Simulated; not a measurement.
Input (wB97M-V/def2-TZVPD):

Input:
```yaml
crystal:
  periodic: [false, false, false]
  atoms:
    - {symbol: Li, position_ang: [-1.02562525, -0.63876841, -0.86919036]}
    - {symbol: O, position_ang: [0.28597198, 0.13039418, 0.24605443]}
    - {symbol: H, position_ang: [0.78909988, 0.87315175, 0.63913559]}
basis:
  gaussian:
    orbitals: def2-TZVPD
hamiltonian:
  xc: {name: wB97M-V}
total_charge: 1
magnetization: {spin_polarized: true, initial_magnetization: 1}
output: {forces: true}
```

Output:

```
WARN dft: RAYON_NUM_THREADS=1 ignored (pool sized by the plan → 1); use --threads N
Functional definition: wB97M-V
integrals: 0.02 GiB planned
400 factors; their error is unknown
integrals: 0.05 GiB planned
173 factors; integrals over basis functions are off by at most 3.7e-5 eV
mean field: 0.26 GiB planned
mean field evaluation 1: about -2252.1936 eV, gradient 5.1e1 eV
mean field evaluation 2: about -2253.7046 eV, gradient 4.5e1 eV
mean field evaluation 4: about -2260.0652 eV, gradient 1.8e-1 eV
mean field evaluation 8: about -2260.0667 eV, gradient 1.7e-2 eV
mean field evaluation 16: about -2260.0667 eV, gradient 5.2e-5 eV
mean field -2260.06670213 eV, -83.0559193751 hartree, gradient 6.6e-6 eV, S^2 0.752668; 1 other end points of the search recorded, 0 dependent functions left out
the calculation of the forces begins
reference -2260.06674080 eV, -83.0559207963 hartree; 6, 5 occupied and 60, 61 virtual orbitals, 400 factors
Total energy: -2260.06674080 eV, -83.0559207963 hartree
Atom 0 at    -1.025625    -0.638768    -0.869190 Å, force    -0.043518    -0.009879    -0.038217 eV/Å
Atom 1 at     0.285972     0.130394     0.246054 Å, force     0.116976     0.077548     0.098770 eV/Å
Atom 2 at     0.789100     0.873152     0.639136 Å, force    -0.073458    -0.067669    -0.060553 eV/Å
Dipole moment:    -0.682719    -0.259967    -0.591403 e Å
```
